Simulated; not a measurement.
Values are calculated unless marked as measured or tabulated.
All-electron atom: the manganese ion Mn2+ in [Ar] 3d5 (the NIST ground configuration).

Level of theory: scalar-relativistic Kohn-Sham, BLYP, spin-unpolarised, spherical densities, finite nucleus; Fermi nuclear charge, rms radius 3.7057 fm (a radial shooting solver on a logarithmic mesh with Libxc functionals).

Energy parts (eV):
total: -31503.023
kinetic: 31852.672
electron-nucleus: -74785.431
Hartree: 12840.741
exchange-correlation: -1411.005

Orbitals (lengths in bohr, moments of r in powers of bohr; <r^-3> diverges for s and p1/2):
\begin{tabular}{lrrr}
orbital & occ. & eigenvalue (eV) & <r^-3> \\ \hline
1s & 2 & -6449.915 & - \\
2s & 2 & -761.7283 & - \\
2p & 6 & -648.2266 & 418.9 \\
3s & 2 & -103.5379 & - \\
3p & 6 & -72.3403 & 51.44 \\
3d & 5 & -24.3375 & 4.209 \\
\end{tabular}

The highest occupied level is 3d at -24.338 eV. The electron density at the nucleus is 1.326e+04 e/bohr^3 (large components only). The density falls to 0.001 e/bohr^3 at r = 3.11 bohr.

Time and hardware: the calculation behind this needed 0.09 s of wall time on one thread (processor not recorded).
